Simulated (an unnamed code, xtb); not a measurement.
# CH2AlClF: which of two structures lies lower

Structure I: `[CH2][Al]([F])[Cl]`, a doublet. Structure II: a doublet given by its coordinates. Both are isolated molecules in the gas phase, relaxed with PBE0-D3(BJ)/def2-SVP; the shapes shown needn't be the lowest conformers.

I (Å):

```xyz
6

C    -0.9603   -0.2387   -2.7483
Al   -0.3125    0.8971   -1.3621
Cl    0.6597    2.7033   -1.7639
F    -0.4998    0.4872    0.2352
H    -0.8560   -0.0056   -3.8152
H    -1.4744   -1.1901   -2.5625
```

II (Å):

```yaml
atoms:
  - { symbol: C, position_ang: [-1.4335, 0.2946, 1.0347] }
  - { symbol: Al, position_ang: [-0.4905, 1.2558, 2.4820] }
  - { symbol: Cl, position_ang: [0.1985, -0.3580, 0.5004] }
  - { symbol: F, position_ang: [0.0500, 2.7983, 2.1260] }
  - { symbol: H, position_ang: [-1.8453, 0.8733, 0.1967] }
  - { symbol: H, position_ang: [-2.0702, -0.5683, 1.2658] }
```

Close contacts (Å): C1–Al2 1.98, C1–Cl3 1.84, Al2–Cl3 2.65, Al2–F4 1.67, C1–H5 1.10, C1–H6 1.10.

Q: Estimate which is lower in electronic energy at CCSD(T)/def2-SVP + ΔMP2/def2-TZVPP, and by roughly how much.

A: The CCSD(T)/def2-SVP + ΔMP2/def2-TZVPP calculation puts structure I lower, by 1.721 eV.

Level by level:

```tsv
level	geometry	E(II) − E(I) (eV)	departure from the last row (eV)	job, with rough time for the two
GFN2-xTB	GFN2-xTB	+1.191	−0.530	optimisation
HF/STO-3G	GFN2-xTB	+3.289	+1.568	single point, 0.72 s
r2SCAN-D4/def2-SVP	GFN2-xTB	+1.919	+0.198	single point, 9 s
PBE0-D3(BJ)/def2-SVP	PBE0-D3(BJ)/def2-SVP	+1.683	−0.038	optimisation, 76 s
HF/def2-SVP	PBE0-D3(BJ)/def2-SVP	+2.270	+0.549	part of the CCSD(T) run
MP2/def2-SVP	PBE0-D3(BJ)/def2-SVP	+1.823	+0.101	part of the CCSD(T) run
CCSD(T)/def2-SVP	PBE0-D3(BJ)/def2-SVP	+1.848	+0.127	single point
CCSD(T)/def2-SVP + ΔMP2/def2-TZVPP	PBE0-D3(BJ)/def2-SVP	+1.721		single point, 36 s
```

The levels shown agree on the order. The largest departure from CCSD(T)/def2-SVP + ΔMP2/def2-TZVPP is that of HF/STO-3G, 1.568 eV. The last row adds to CCSD(T) the change of the MP2 difference between the two basis sets, here −0.127 eV.

With harmonic frequencies from PBE0-D3(BJ)/def2-SVP (ideal gas, rigid rotor, one conformer each, 298.15 K, 1 atm): the zero-point term adds +0.064 eV; ΔH is +1.777 and ΔG +1.780 eV.

Open shells are spin-unrestricted. The correlated steps freeze 12 core orbitals. Mirror images aren't counted in ΔG. Codes used: unnamed code, xtb 6.7.1; the last row on 1 thread of Intel(R) Xeon(R) Platinum 8259CL CPU @ 2.50GHz (Skylake/Cascade Lake) on a shared host.

Wall times with 6 atoms in the input: unnamed code (12 runs), 0.34 s to 2.3 min each. They ran on one thread of Intel Xeon Platinum 8259CL (Skylake/Cascade Lake). Each time covers all that its run computed. The machines were shared, and the unnamed code was a development build.
